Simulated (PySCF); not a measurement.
Species: Mo(eta6-pyridine)(CO)3, C8H5MoNO3 (singlet state).
Bonds: Mo1–N2, Mo1–C3, Mo1–C4, Mo1–C5, Mo1–C6, Mo1–C7, Mo1–C13, Mo1–C15, Mo1–C17, N2–C3, N2–C7, C3–C4, C4–C5, C5–C6, C6–C7, C13–O14, C15–O16, C17–O18. Hydrogens: H8 on C3; H9 on C4; H10 on C5; H11 on C6; H12 on C7.

Theory: PySCF, PBE0-D3(BJ)/def2-SVP geometry optimisation, gas phase, def2 core potentials past Kr.

Task: How far are the bound atoms from Mo1?

Result: 9 atoms: C13 1.965 Å, C15 1.978 Å, C17 1.981 Å, C7 2.287 Å, C3 2.289 Å, C5 2.313 Å, N2 2.335 Å, C6 2.342 Å, C4 2.343 Å. The nearest atom not counted as bound is H12, at 3.06 Å (others tie with it).

Task: List the angles at Mo1, the widest 15.

Result: 
```csv
angle,degrees,distance of the outer atoms (Å)
C6–Mo1–C17,164.7,4.29
C4–Mo1–C15,164.4,4.28
N2–Mo1–C13,163.8,4.26
C3–Mo1–C13,136.8,3.96
C7–Mo1–C13,136.5,3.95
C5–Mo1–C17,136.4,3.99
C3–Mo1–C15,136.1,3.96
C7–Mo1–C17,135.8,3.96
C5–Mo1–C15,135.7,3.98
C4–Mo1–C17,104.4,3.42
N2–Mo1–C15,104.3,3.41
N2–Mo1–C17,104.2,3.41
C6–Mo1–C15,103.8,3.41
C4–Mo1–C13,103.5,3.39
C6–Mo1–C13,103.3,3.39
```

Task: Describe the arrangement about Mo1 in numbers.

Result: Angles from 34.2° to 164.7°. Some of the bound atoms are bonded to each other. The Mo–C distances aren't all alike: 1.965 to 2.343 Å. Differences among atoms that Cs makes equivalent are scatter left by the optimiser.

Task: What are the other bond lengths?

Result: N2–C3, N2–C7 1.360 Å; C3–C4, C6–C7 1.418 Å; C4–C5, C5–C6 1.417 Å; C13–O14, C15–O16, C17–O18 1.150 Å. (A selection.)

Task: Give some angles away from the centre.

Result: Mo1–N2–C3 71.1°, C3–N2–C7 117.3°, Mo1–C3–N2 74.7°, Mo1–C3–C4 74.3°, N2–C3–C4 123.8°, Mo1–C4–C3 70.1°, Mo1–C4–C5 71.1°, C3–C4–C5 117.8°, Mo1–C5–C4 73.4°, C4–C5–C6 119.3°.

Task: What are the rotational constants (commonest isotopes, rigid rotor)?

Result: A = 891.0, B = 657.1, C = 654.3 MHz: a near-prolate asymmetric top.

Point group: Cs (every atom within 0.08 Å of its image). Charge 0, singlet. PBE0-D3(BJ)/def2-SVP frequencies: not computed here.

Timing: the PBE0-D3(BJ)/def2-SVP geometry optimisation behind this (18 atoms in its input) needed 13 min on one thread of Arm Neoverse V2, with a peak memory of 1.2 GiB. The host was shared with other jobs, which can slow a run.
